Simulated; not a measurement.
Results of a calculation; reference values are marked as such.
Th82+, 8 electrons, occupied as [He] 2s2 2p4.

Level of theory: scalar-relativistic Kohn-Sham, PBE, spin-polarised, spherical densities, finite nucleus; open shells are filled with parallel spins first (spin-orbit coupling, left out, can overturn this in heavy ions); Fermi nuclear charge, rms radius 5.7848 fm (a radial shooting solver on a logarithmic mesh with Libxc functionals).

Energy parts (hartree):
| part | energy |
|---|---|
| total | -15340.1175 |
| kinetic | 19115.0793 |
| electron-nucleus | -35018.3587 |
| Hartree | 709.9062 |
| exchange-correlation | -146.7443 |

Orbitals (lengths in bohr, moments of r in powers of bohr):
orbital  occ.  eigenvalue (hartree)      <r>       <r^4>
1s up       1             -4384.360  0.01408   2.183e-07
1s down     1             -4382.878  0.01408   2.180e-07
2s up       1             -1064.089  0.05798  0.00002746
2s down     1             -1061.550  0.05803  0.00002758
2p up       3             -945.5136  0.05329  0.00002346
2p down     1             -942.6384  0.05336  0.00002361

The highest occupied level is 2p down at -25650 eV. For comparison, the ionisation energy in NIST's Atomic Spectra Database is 24940 eV (theoretical). In exact Kohn-Sham theory the highest level is minus the ionisation energy, but local and semilocal functionals leave it too shallow, through self-interaction and a potential that decays too fast; potentials with the right tail come closer. Summed over all electrons, <r^2> = 0.02240 bohr^2, which gives a Langevin (diamagnetic) susceptibility term of -0.0177 x 10^-6 cm^3/mol. The density falls to 0.001 e/bohr^3 at r = 0.25 bohr. Spin moment in Bohr magnetons: 2. The spin density at the nucleus is -578 e/bohr^3 (1s -1514, 2s 936). The electron density at the nucleus is 5.545e+06 e/bohr^3 (large components only).

Timing: the calculation behind this took 0.08 s of wall time on one thread (processor not recorded).
